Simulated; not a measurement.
Task: All-electron calculation, scalar-relativistic Kohn-Sham, exchange-only LDA, spin-unpolarised, spherical densities, finite nucleus; Fermi nuclear charge, rms radius of each element as measured or else 0.836 A^(1/3) + 0.57 fm. Program: a radial shooting solver on a logarithmic mesh with Libxc functionals. Response by self-consistent Sternheimer equations with the Hartree and adiabatic exchange-only LDA kernel, the relativistic mass of each level held fixed and spin-orbit coupling left out. For heavy and open-shell atoms this level of theory can miss by tens of per cent. Rank Ge+, At, La, Ra, Br, Sc+, Eu2+ (NIST ground configurations) by static dipole polarisability, largest first.

Result: Ra 244.3, La 203.4, Sc+ 54.46, At 45.07, Br 24.05, Ge+ 19.53, Eu2+ 11.53 bohr^3.

Timing: 7 timed runs behind this needed 0.77 to 2.2 s of wall time each (median 1.6 s), on one thread (processor not recorded).
